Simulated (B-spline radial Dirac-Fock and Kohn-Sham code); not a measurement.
**Photoelectron lines of Hs⁶⁺ at 2220 eV**

System: Hs⁶⁺, configuration [Rn] 5f14 6d2 (predicted ground configuration).

Input file task.json (cfg lists n, l and occupation; rrms is the nuclear radius in fm):

```json
{"items": [{
  "Z": 108,
  "q": 6,
  "cfg": [[1, 0, 2], [2, 0, 2], [2, 1, 6], [3, 0, 2], [3, 1, 6], [3, 2, 10], [4, 0, 2], [4, 1, 6], [4, 2, 10], [4, 3, 14], [5, 0, 2], [5, 1, 6], [5, 2, 10], [5, 3, 14], [6, 0, 2], [6, 1, 6], [6, 2, 2]],
  "A": 269,
  "rrms": 5.9666,
  "do": ["binding", "quiet", "photo", "scan"],
  "hv": [21.22, 40.81, 47.7, 100, 117.0, 148.0, 300, 400, 493.0, 660.0, 800, 2000, 2220.0, 3120.0, 15000, 58900.0]
}]}
```

Run with: `python xray_run.py task.json out`

Level of theory: the independent-particle Dirac-Slater model, thresholds from Dirac-Fock; an atomic code on a B-spline grid. The asymmetry parameter β is from the dipole term alone. Kinetic energies are from the vacuum level. Open shells are spread statistically over j, without multiplet splitting.

```
subshell  electrons  binding (eV)  kinetic (eV)  σ (kb)     β
   4p3/2          4        1886.1         333.9    82.6  0.29
   4d3/2          4        1524.0         696.0     120  0.34
   4d5/2          6        1424.1         795.9     184  0.84
   4f5/2          6         947.0        1273.0     240  0.88
   4f7/2          8         918.9        1301.1     302  0.92
      5s          2         744.8        1475.2    6.99  0.95
   5p1/2          2         641.8        1578.2    5.26  0.98
   5p3/2          4         479.6        1740.4    27.1  1.08
   5d3/2          4         328.3        1891.7    30.9  0.94
   5d5/2          6         304.5        1915.5    45.1  1.32
   5f5/2          6         126.8        2093.2    32.5  1.11
   5f7/2          8         122.4        2097.6    40.4  1.12
      6s          2         190.1        2029.9    1.79  1.06
   6p1/2          2         152.3        2067.7    1.28  1.18
   6p3/2          4         118.5        2101.5    5.44  1.17
   6d3/2        0.8         76.72        2143.3   0.904  1.02
   6d5/2        1.2         74.07        2145.9    1.30  1.37
```

Branching ratios of the spin-orbit partners (statistical value in brackets): 4d 1.54 (1.50), 4f 1.26 (1.33), 5p 5.15 (2.00), 5d 1.46 (1.50), 5f 1.24 (1.33), 6p 4.24 (2.00), 6d 1.44 (1.50).

Values without a named source are computed, but for edge energies of neutral atoms, which are taken from tables.
